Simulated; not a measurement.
One change: `COB[SiH2][SiH3]` becomes `COBC=O`.

PBE0-D4/def2-TZVP geometries, multiplicity 1. Each molecule was computed in one conformer, which needn't be the lowest.

```json
{"property": "HOMO energy (ωB97M-V/def2-TZVPP) / eV", "`COB[SiH2][SiH3]`": "-9.61"}
{"property": "HOMO–LUMO gap (PBE/def2-TZVPP) / eV", "`COB[SiH2][SiH3]`": "4.32"}
{"property": "size of the dipole moment (ωB97M-V/def2-TZVPP) / D", "`COB[SiH2][SiH3]`": "2.42"}
{"property": "LUMO energy (ωB97M-V/def2-TZVPP) / eV", "`COB[SiH2][SiH3]`": "0.69"}
{"property": "HOMO–LUMO gap (ωB97M-V/def2-TZVPP) / eV", "`COB[SiH2][SiH3]`": "10.30"}
{"property": "HOMO energy (PBE0/def2-TZVPP) / eV", "`COB[SiH2][SiH3]`": "-7.56"}
```

(1) Give the same properties after the change, and the shifts. (An estimate is asked.)

Answers

(1) The program gave:
```tsv
property	`COBC=O`	shift
HOMO energy (ωB97M-V/def2-TZVPP) / eV	-9.34	0.27
HOMO–LUMO gap (PBE/def2-TZVPP) / eV	2.16	-2.16
size of the dipole moment (ωB97M-V/def2-TZVPP) / D	3.98	1.56
LUMO energy (ωB97M-V/def2-TZVPP) / eV	0.09	-0.60
HOMO–LUMO gap (ωB97M-V/def2-TZVPP) / eV	9.43	-0.87
HOMO energy (PBE0/def2-TZVPP) / eV	-6.95	0.61
```

With PBE0 the HOMO rises by 0.61 eV and the LUMO falls by 0.95 eV, so the gap narrows by about 1.56 eV. PBE moves the HOMO by 1.04 eV and ωB97M-V by 0.27 eV. Dipoles are sizes alone; their direction can turn.

Positive LUMOs are unbound, so they and the gaps depend on the basis.

Wall times of runs on species here (10 to 14 atoms): PBE0-D4/def2-TZVPP single point (2 runs), 3.5 to 4.1 s each on 2 to 4 threads; B97M-V/def2-TZVPP single point, 13 s on 2 threads; PBE0-D4/def2-TZVP relaxation (2 runs), 29 to 54 s each on 2 to 4 threads; PBE0-D4/def2-TZVP vibrational analysis, 2.7 min on 2 threads. They ran on Arm Neoverse V1 or Arm Neoverse V2. The hosts were shared, so the times are rough. The program was a development build.
